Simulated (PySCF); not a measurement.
Point groups of optimised structures. Method used: PBE0-D3(BJ)/def2-SVP geometry optimisation, gas phase (PySCF 2.14.0). The symmetry is that of the one conformer found, every atom within 0.08 Å of its image; none is proved a minimum here. The geometries of the anions come from a basis without diffuse functions.

(1) `[CH3:1][CH2:2][O:3][CH2:4][O:5][GeH3:6]` with C1–C2–O3–C4 73°, C2–O3–C4–O5 152°, O3–C4–O5–Ge6 -35°: symmetry, top, dipole?

(2) Point group, rotor type and polarity of `[CH3:1]/[CH:2]=[C:3](/[CH3:4])[C@H:5]([CH3:6])[C:7](=[O:8])[OH:9]` with C2–C3–C5–C6 -138°, C3–C5–C7–O8 88°, C5–C7–O9–H 176°?

(3) Point group, rotor type and polarity of `O=[Si]` [singlet]?

(4) `[S]=[Cr-2](=[S])(=[S])=[S]` ([CrS4]2-): symmetry, top, dipole?

## Answers

(1) C1; near-prolate asymmetric top; symmetry number 1; this conformer is chiral (no improper operation); dipole 2.11 D.

(2) C1; asymmetric top; symmetry number 1; this conformer is chiral (no improper operation); dipole 1.45 D; A, B, C = 1908, 1364, 1070 MHz.

(3) C∞v; linear; symmetry number 1; dipole 2.70 D, along the axis.

(4) Td; spherical top; symmetry number 12; 24 operations, which sort the 5 atoms into 2 sets; dipole about the centre of mass forbidden by symmetry (computed 0.03 D); A, B, C = 1398, 1395, 1390 MHz.
The closed-shell solution of the metal species wasn't tested for stability.

Run times: 4 timed runs behind this (PBE0-D3(BJ)/def2-SVP geometry optimisation; inputs of 2 to 21 atoms) needed 1.3 s to 4.6 min of wall time each, on one thread of Arm Neoverse V1 (where recorded). Some hosts were shared with other jobs.
